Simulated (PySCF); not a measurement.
Structure from 2D NMR

Compound of formula C6H10F2O. Correlations simulated from computed shifts and the bond graph:

HSQC (one-bond C–H):
```csv
δH,δC
4.97,94.6
1.53,26.3
1.49,18.1
1.33,17.5
```

COSY cross peaks (H two or three bonds apart, from the bond graph; peaks can be absent where the dihedral angle is near 90°):
```csv
δH,δH
4.97,1.49
```

HMBC (two and three bonds, from the bond graph):
```csv
δH,δC
4.97,"176.3, 47.4, 26.3, 18.1, 17.5"
1.53,"176.3, 94.6, 47.4, 17.5"
1.49,"94.6, 47.4"
1.33,"176.3, 94.6, 47.4, 26.3"
```

Carbons without hydrogens: δ 176.3, 47.4.

- σ from GIAO-PBE0/pcSseg-1
- geometry: GFN2-xTB
- run in PySCF 2.14
- relativity neglected, no solvent model, single conformer, fast rotation and ring inversion assumed for equivalent nuclei

δ = σ(ref) − σ, references computed at the same level: ¹H (σref 31.72) and ¹³C (σref 186.93) vs TMS.

Exchangeable hydrogens are left out of these lists.

Which molecule is this?

Results:

`InChI=1S/C6H10F2O/c1-4(7)6(2,3)5(8)9/h4H,1-3H3/t4-/m0/s1`.

Structure with atom numbers: `[CH3:1][C@H:2]([F:3])[C:4]([CH3:5])([CH3:6])[C:7](=[O:8])[F:9]`. Each H is labelled by its parent atom.

1. δC 176.3 is C7, a carbonyl carbon.
2. δC 94.6 is C2, an sp3 CH bonded to F (δH 4.97).
3. δC 47.4 is C4, a quaternary sp3 carbon α to a carbonyl.
4. δC 26.3 is C6, a methyl carbon (δH 1.53).
5. δC 18.1 is C1, a methyl carbon (δH 1.49).
6. δC 17.5 is C5, a methyl carbon (δH 1.33).
7. HMBC from δH 4.97 reaches the proton-free carbons C7, C4.
8. HMBC from δH 1.53 reaches the proton-free carbons C7, C4.
9. HMBC from δH 1.49 reaches the proton-free carbon C4.
10. HMBC from δH 1.33 reaches the proton-free carbons C7, C4.
11. COSY links 4.97–1.49.

This is the structure that produced the data.

Shifts are as computed. Against solution values, carbons near 30 ppm lie about +3 ppm off and those near 130 ppm about +5 ppm. Of 1211 compounds with measured shifts, 218 miss one by over three times the rms of a fit or turn the order of signals round; such compounds aren't used in these exercises.

The PBE0/pcSseg-1 NMR shielding run behind this (19 atoms in its input) needed 37 s (wall time) on one thread (processor not recorded).
